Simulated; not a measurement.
Task: The lawrencium ion Lr2+, configuration [Rn] 5f14 7s1. All-electron calculation, scalar-relativistic Kohn-Sham, PBEsol, spin-polarised, spherical densities, finite nucleus; open shells are filled with parallel spins first (spin-orbit coupling, left out, can overturn this in heavy ions); Fermi nuclear charge, rms radius 5.95 fm (estimated from 0.836 A^(1/3) + 0.57 fm). Program: a radial shooting solver on a logarithmic mesh with Libxc functionals. Some entries of the table are withheld. Estimate them.

| orbital | occ. | eigenvalue (hartree) | <r^2> (bohr^2) |
|---|---|---|---|
| 1s up | 1 | -5648.984 | 0.0001869 |
| 1s down | 1 | -5648.984 | 0.0001869 |
| 2s up | 1 | -1105.832 | 0.002749 |
| 2s down | 1 | -1105.832 | 0.002749 |
| 2p up | 3 | -876.2291 | 0.002641 |
| 2p down | 3 | -876.2289 | 0.002641 |
| 3s up | 1 | -289.3314 | 0.01769 |
| 3s down | 1 | -289.3313 | 0.01769 |
| 3p up | 3 | -227.1657 | 0.02000 |
| 3p down | 3 | -227.1656 | 0.02000 |
| 3d up | 5 | -182.4162 | 0.01686 |
| 3d down | 5 | -182.4161 | 0.01686 |
| 4s up | 1 | -78.77008 | 0.07979 |
| 4s down | 1 | -78.76983 | 0.07979 |
| 4p up | 3 | -58.56526 | 0.09662 |
| 4p down | 3 | -58.56496 | 0.09662 |
| 4d up | 5 | -41.51310 | 0.1043 |
| 4d down | 5 | -41.51277 | 0.1043 |
| 4f up | 7 | -24.60019 | 0.09724 |
| 4f down | 7 | -24.59993 | 0.09724 |
| 5s up | 1 | -18.88926 | 0.3202 |
| 5s down | 1 | -18.88904 | 0.3202 |
| 5p up | 3 | -12.34042 | 0.4181 |
| 5p down | 3 | -12.34019 | 0.4181 |
| 5d up | 5 | -6.41364 | 0.5597 |
| 5d down | 5 | -6.41316 | 0.5596 |
| 6s up | 1 | -3.20842 | 1.536 |
| 6s down | 1 | -3.20623 | 1.533 |
| 6p up | 3 | (1) | 2.528 |
| 6p down | 3 | (2) | 2.498 |
| 5f up | 7 | (3) | 1.187 |
| 5f down | 7 | (4) | 1.175 |
| 7s up | 1 | -0.68636 | 9.823 |
| 7s down | 0 | -0.64601 | 9.701 |
| 6d up | 0 | -0.58392 | 6.774 |
| 6d down | 0 | -0.55486 | 6.499 |
| 7p up | 0 | -0.43523 | 17.30 |

Result: 
(1) 6p up eigenvalue (hartree): -1.70445
(2) 6p down eigenvalue (hartree): -1.69682
(3) 5f up eigenvalue (hartree): -1.04046
(4) 5f down eigenvalue (hartree): -1.03820

The calculation behind this took 0.37 s of wall time on one thread (processor not recorded).
